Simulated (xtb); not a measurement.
F4Te (SMILES F[Te](F)(F)F), singlet, geometry from GFN2-xTB, atoms displaced at random by about 0.06 Å a coordinate; GFN2-xTB run with xtb.

This input is right and runs as meant.

The xtb input:
```
$ xtb mol.xyz --gfn 2 --chrg 0 --uhf 0 --opt --json

# file mol.xyz
5

Te     0.05556234    -0.04064907     0.28867797
F      1.14286093     1.46582125    -0.47473930
F      1.38937522    -1.04102856    -0.42131842
F     -1.02269813    -1.42079719    -0.55609435
F     -1.45478078     1.06919105    -0.47492293
```

It converges to -22.10674 Eh.

Edit:
```diff
-$ xtb mol.xyz --gfn 2 --chrg 0 --uhf 0 --opt --json
+$ xtb mol.xyz --gfn 3 --chrg 0 --uhf 0 --opt --json
```

Problem. What does the program do after this edit?

Solution. --gfn 3 names no method. The program accepts it and gives the same energy as the correct input, -22.10674 Eh, so here the slip does no harm.

Edit:
```diff
-$ xtb mol.xyz --gfn 2 --chrg 0 --uhf 0 --opt --json
+$ xtb mol.xyz --gfn 2 --chrg 0 --uhf 0 --opt --gnf2 --json
```

Problem. What does the program do after this edit?

Solution. An option is misspelt. The program ignores the option; the run is otherwise unchanged.

Edit:
```diff
-$ xtb mol.xyz --gfn 2 --chrg 0 --uhf 0 --opt --json
+$ xtb mol.xyz --gfn 2 --chrg 0 --uhf 0 --opt --cycles 2 --json
```

Problem. Predict the outcome of the edited job.

Solution. --cycles 2 stops the optimiser early. The run doesn't converge: `*** FAILED TO CONVERGE GEOMETRY OPTIMIZATION IN 2 ITERATIONS ***`.
